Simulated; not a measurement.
Reactions of C$_{2}$H$_{5}$ClSi$_{2}$, SMILES `[SiH3]C#C[SiH2]Cl`.

Computed with an electronic-structure code on PBE0-D4/def2-TZVP structures; ΔE is electronic, products minus reactants. CBS: MP2 limit from def2 TZ/QZ plus the TZ coupled-cluster correction, frozen cores. Small cases extrapolate CCSD(T) itself. DFT in def2-TZVPP. No spin–orbit coupling; open shells (•) take unrestricted orbitals. Spin–orbit coupling would lower the free atoms: a little for C, Cl, Si. Elements past krypton have def2 core potentials. Bonds to Ge, I are less sure, by a few kJ/mol each and by 10 to 20 or more in all where they break to atoms, as the def2 sets lack core-valence functions. Scalar relativity is left out up to krypton. One conformer a species, not always the lowest. Close contacts that the SMILES don't draw, and that count in the energies: Cl···Al 2.56 Å in `C[CH]([AlH2])[SiH2]Cl`.

| reaction | PBE0-D4 (kJ/mol) | CCSD(T)/CBS(def2) (kJ/mol) |
| --- | --- | --- |
| `[SiH3]C#C[SiH2]Cl` + `F[Si](F)(Cl)I` → `F[SiH2]C#C[SiH2]Cl` + `F[SiH](Cl)I` | 13 | 10 |
| `[SiH3]C#C[SiH2]Cl` → `C#C[SiH]([SiH3])Cl` | 25 | 35 |
| `[SiH3]C#C[SiH2]Cl` + `S[SiH2]Cl` → `Cl[SiH2]S[SiH2]Cl` + `C#C[SiH3]` | -33 | -31 |
| `[SiH3]C#C[SiH2]Cl` → `[SiH3][Si]1(Cl)C=C1` | 19 | 55 |
| `[SiH3]C#C[SiH2]Cl` + `O[SiH2][SiH2][GeH3]` → `O[SiH2][SiH2][SiH2]Cl` + `[SiH3]C#[C][GeH3]` | 37 | 39 |
| `[SiH3]C#C[SiH2]Cl` + `C[CH](F)[AlH2]` → `C[CH]([AlH2])[SiH2]Cl` + `FC#C[SiH3]` | 21 | 40 |
| `[SiH3]C#C[SiH2]Cl` → 2 C• + Cl• + 5 H• + 2 Si• | 3571 | 3593 |
| `[SiH3]C#C[SiH2]Cl` + CH₃OH → `CO[SiH2]Cl` + `C#C[SiH3]` | -62 | -69 |
| `[SiH3]C#C[SiH2]Cl` + `O[SiH2]S` → `O[SiH2]S[SiH2]Cl` + `C#C[SiH3]` | -35 | -32 |
| `[SiH3]C#C[SiH2]Cl` + `[CH3][AlH][CH2]CCl` → `[SiH3][AlH][CH2]CCl` + `CC#C[SiH2]Cl` | 27 | 46 |

Largest T1 diagnostic: 0.013, for `FC#C[SiH3]`.

Extrapolated directly: `[SiH3]C#C[SiH2]Cl` → 2 C• + Cl• + 5 H• + 2 Si•.

Wall-clock times of runs on species here (5 to 13 atoms): PBE0-D4/def2-TZVPP single point (22 runs), 0.85 to 8 s each; PBE0-D4/def2-TZVP vibrational analysis (13 runs), 29 s to 5.9 min each. They ran on 2 to 4 threads of various AMD EPYC, Arm Neoverse and Intel Xeon processors (where recorded). Some hosts were shared, and the program was a development build.
